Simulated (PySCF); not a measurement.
C₈H₅O₃ (charge -1).
Z-matrix (Å and degrees, PBE0-D3(BJ)/def2-SVP geometry), rows numbered from 1:
```
O 
C   1  1.2124
C   2  1.4636  1  126.54
C   3  1.4043  2  119.57  1   179.70
C   4  1.3890  3  120.22  2  -179.74
C   5  1.3988  4  120.46  3     0.23
C   6  1.5522  5  120.16  4   179.39
O   7  1.2441  6  114.62  5     2.06
O   7  1.2439  6  114.65  5  -177.91
C   6  1.4023  5  119.25  4    -0.32
C  10  1.3869  6  120.69  5     0.13
H   2  1.1256  1  120.00  3   179.90
H   4  1.0966  3  118.99  2     0.21
H   5  1.0933  4  123.36  3  -179.85
H  10  1.0934  6  116.14  5   179.97
H  11  1.0938  3  118.05  2    -0.32
```

Level: CAM-B3LYP/def2-SVPD in PySCF, non-relativistic, on one gas-phase PBE0-D3(BJ)/def2-SVP geometry that isn't relaxed in the solvent. The solvent is an IEF-PCM continuum (van der Waals radii × 1.2), and excitations are vertical TDDFT with non-equilibrium linear response and a frozen core. Only the electrostatic response of the medium enters.

```tsv
run	E − E(gas) (kcal/mol)	HOMO (eV)	HOMO–LUMO gap (eV)	lowest singlet (eV)	static polarisability (au)
gas	0.00	-3.91	6.08	3.61	114.6
P	-56.74	-8.32	7.46	4.00	154.1
Q	-52.36	-8.00	7.32	4.01	149.2
```

Question: The runs were made in acetone and dichloromethane. Which run belongs to which solvent?

Answer: P = acetone, Q = dichloromethane. The dielectric constants are 8.93 (dichloromethane), 20.49 (acetone), and the energy falls further as ε rises. The optical constants n² used for the excitations are 2.03, 1.85 in the same order. In this model the ground state sees the solvent through ε alone.

Question: How constant is the ratio of the lowering to 1 − 1/ε?

Answer: 
```tsv
solvent	1 − 1/ε	E − E(gas) (kcal/mol)	ratio (kcal/mol)	polarisation term (kcal/mol)
dichloromethane	0.888	-52.36	-59.0	-55.94
acetone	0.951	-56.74	-59.7	-61.20
```

The ratio changes by +1.2 % in size from dichloromethane to acetone. The polarisation term is half the interaction of the solute with the induced surface charges.

Cost: 3 timed runs behind this (TDDFT CAM-B3LYP/def2-SVPD; inputs of 16 atoms) took 55 to 66 s of wall time each, on one thread (processor not recorded).
